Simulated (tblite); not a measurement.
Method: GFN2-xTB as coded in tblite; computed harmonic values from a numerical Hessian at the method's own geometry, unscaled. Against measured fundamentals such values can be off by several per cent, at times by over 20. Modes of hydrogen on phosphorus and silicon can be 10 to 20 % off. One conformer each. Thermal functions are those of the rigid rotor and harmonic oscillator, without mixing of conformers.

Question: Order these by their heat capacity Cp at 500 K, highest first (J/(mol K)).
A. `CCCPCC#N`
B. `Cc1ccsc1S(=O)(=O)Cl`
C. `CP1(=N)CC=CC1`
D. `CO[C@@H]1S[C@H]1C(F)F`
E. `O=P1(CP)CCOCC1`
F. `C1=CSC(C2=CC=C(C3=NC=NC=N3)S2)=C1`
G. `[SiH2](NC)C(CF)CF`

Answer: F (328.6), E (266.9), G (243.0), B (223.3), C (213.5), A (207.5), D (190.1).

| SMILES | atoms | mass (u) | symmetry number | modes under 300 cm⁻¹ | ZPE (kJ/mol) | S translation (J/(mol K)) | S rotation | S vibration | S | Cp |
| --- | --- | --- | --- | --- | --- | --- | --- | --- | --- | --- |
| c1csc(-c2ccc(-c3ncncn3)s2)c1 | 23 | 245.01 | 1 | 10 | 403.9 | 188.2 | 144.3 | 308.4 | 641.0 | 328.6 |
| O=P1(CP)CCOCC1 | 21 | 166.03 | 1 | 8 | 429.4 | 183.4 | 132.0 | 224.1 | 539.5 | 266.9 |
| CN[SiH2]C(CF)CF | 19 | 139.06 | 1 | 10 | 386.2 | 181.1 | 130.1 | 233.6 | 544.9 | 243.0 |
| Cc1ccsc1S(=O)(=O)Cl | 15 | 195.94 | 1 | 8 | 244.7 | 185.4 | 134.4 | 218.3 | 538.0 | 223.3 |
| CP1(=N)CC=CC1 | 17 | 115.06 | 1 | 6 | 360.0 | 178.8 | 122.2 | 156.2 | 457.2 | 213.5 |
| CCCPCC#N | 17 | 115.06 | 1 | 7 | 361.2 | 178.8 | 126.2 | 185.0 | 489.9 | 207.5 |
| CO[C@@H]1S[C@H]1C(F)F | 14 | 140.01 | 1 | 6 | 253.8 | 181.2 | 128.5 | 168.1 | 477.9 | 190.1 |

Entropies and Cp are for 500 K and 1 bar.

Cost: 3 of the runs behind this (GFN2-xTB harmonic vibrations; inputs of 17 to 23 atoms) took 0.53 to 2.4 s of wall time each, on 1 to 2 threads of various Arm Neoverse and Intel Xeon processors. The hosts were shared with other jobs.
